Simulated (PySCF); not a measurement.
C₂H₆BNO, SMILES C=CB(N)O. Atoms are numbered in the order given.

```xyz
11

B      0.2023     0.4119     0.1744
C     -0.6466    -0.4334    -0.8362
C     -0.8322    -1.7565    -0.7013
H     -1.1178     0.0632    -1.6978
H     -1.4268    -2.3473    -1.4084
H     -0.3840    -2.2986     0.1399
O      0.7782    -0.2516     1.2343
H      1.2850     0.3222     1.8192
N      0.3532     1.8063    -0.0217
H      0.8820     2.4245     0.5812
H     -0.0749     2.2848    -0.8036
```
Charge 0, spin multiplicity 1.

The structure is a stationary point at r2SCAN-D4/def2-SVP. The structure was generated by enumeration, and PubChem lists no compound with its InChIKey, so it may never have been made. The values are those of a single conformer.

Method: M06-2X/def2-TZVP (PySCF).

ESP charges are fitted to the potential on shells at 1.4 to 2.0 van der Waals radii. Atomic charges (e):

```csv
atom,meta-Löwdin,ESP fit,IAO,Mulliken
B1,0.34,0.76,0.43,0.43
C2,-0.23,-0.28,…,-0.28
C3,-0.20,-0.40,…,-0.26
H4,0.10,0.14,0.13,0.10
H5,0.11,0.18,0.14,0.13
H6,0.12,0.20,0.15,0.14
O7,-0.55,-0.72,-0.58,-0.47
H8,0.34,0.44,0.36,0.31
N9,-0.51,-1.19,…,-0.59
H10,0.23,0.44,…,0.24
H11,0.24,0.43,…,0.25
```

### Question
Fill in the missing entries. (An estimate is asked for; the answer gives what the named calculation found.)

### Answer

- C2, IAO: -0.29
- C3, IAO: -0.26
- N9, IAO: -0.62
- H10, IAO: 0.26
- H11, IAO: 0.28

Computed Mayer and Wiberg (Löwdin basis) orders of the bonds:
```
bond    Mayer  Wiberg
------  -----  ------
B1–C2    1.01    1.17
C2–C3    1.88    2.12
C2–H4    0.95    0.81
C3–H5    0.97    0.90
C3–H6    0.96    0.88
B1–O7    1.26    1.92
O7–H8    0.88    0.96
B1–N9    1.25    1.78
N9–H10   0.92    0.91
N9–H11   0.92    0.90
```
